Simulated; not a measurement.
Question: Coherent X-ray form factor from a spherical all-electron density. Method: Dirac Kohn-Sham, PBE, spin-unpolarised, spherical densities, point nucleus; computed with a radial shooting solver on a logarithmic mesh with Libxc functionals.

| sin(theta)/lambda (1/angstrom) | f0 (electrons) |
|---|---|
| 0.05 | 68.879 |
| 0.1 | 68.517 |
| 0.15 | 67.921 |
| 0.2 | 67.104 |
| 0.25 | 66.081 |
| 0.3 | 64.871 |
| 0.4 | 61.980 |
| 0.5 | 58.622 |
| 0.6 | 54.994 |
| 0.8 | 47.621 |
| 1 | 40.871 |
| 1.25 | 33.888 |
| 1.5 | 28.436 |
| 2 | 20.850 |

The species is in the configuration that NIST lists as its ground one. Which atom or ion scatters so?

Answer: The nobelium ion No33+, [Xe] 4f14 5d1. Extrapolating in s^2 from the first two rows gives f0(0) = 69.0, near the electron count 69; among species with that count, the fall with angle is slower the higher Z, and the table is that of Z = 102; from so few rows the species is fixed only to a neighbour or two.

Timing: the calculation behind this needed 0.21 s on one thread (processor not recorded).
